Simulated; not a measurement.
Yb II, configuration [Xe] 4f14 6s1. Method: scalar-relativistic Kohn-Sham, PBE, spin-polarised, spherical densities, finite nucleus; open shells are filled with parallel spins first (spin-orbit coupling, left out, can overturn this in heavy ions); Fermi nuclear charge, rms radius 5.3108 fm; computed with a radial shooting solver on a logarithmic mesh with Libxc functionals.

Radial electron density D(r) = 4 pi r^2 rho(r):

r (bohr)  D(r) (e/bohr)  spin D(r)
0.002095          18.42   0.000778
0.002458          23.04   0.000965
0.002862          28.27    0.00117
0.003332          34.35    0.00140
0.003879          41.30    0.00166
0.004515          49.04    0.00193
0.005257          57.38    0.00219
0.006169          66.48    0.00244
0.007181          74.96    0.00260
0.00836           82.68    0.00266
0.009733          88.97    0.00256
0.01133           93.17    0.00228
0.0133            94.83    0.00176
0.01548           93.72    0.00108
0.01802           90.60   0.000329
0.02098           86.76  -0.000325
0.02442           84.15  -0.000630
0.02866           84.98  -0.000293
0.03336           90.65   0.000811
0.03884           100.8    0.00256
0.04522           113.2    0.00447
0.05264           123.3    0.00569
0.06177           126.9    0.00533
0.07191           121.6    0.00327
0.08372           110.2   0.000585
0.09746           99.66  -0.000628
0.1135            96.73    0.00130
0.1321            103.1    0.00557
0.155             112.5    0.00817
0.1805            113.1    0.00419
0.2101            99.44   -0.00575
0.2446            77.17    -0.0147
0.2847            59.22    -0.0152
0.3341            54.76   -0.00906
0.389             60.83   -0.00913
0.4528            65.50    -0.0214
0.5271            60.90    -0.0339
0.6137            48.35    -0.0253
0.7202            33.77     0.0115
0.8384            23.70     0.0488
0.976             17.81     0.0573
1.136             14.11     0.0303
1.323             10.86   -0.00301
1.552             7.445    0.00493
1.807             4.604     0.0780
2.104             2.572      0.196
2.449             1.384      0.310
2.851            0.7968      0.376
3.319            0.5137      0.370
3.895            0.3310      0.290
4.535            0.1961      0.185
5.279           0.09765     0.0948
6.146           0.03911     0.0385
7.154           0.01197     0.0118
8.396          0.002429    0.00241
9.774         0.0003660   0.000364

D(r) has 4 maxima, at r = 0.0134, 0.0608, 0.169, 0.456 bohr, and minima at 0.0258, 0.110, 0.324 bohr, inside which lie 1.92, 11.09, 29.75 electrons.

The run behind this took 17 s (wall time) on one thread (processor not recorded).
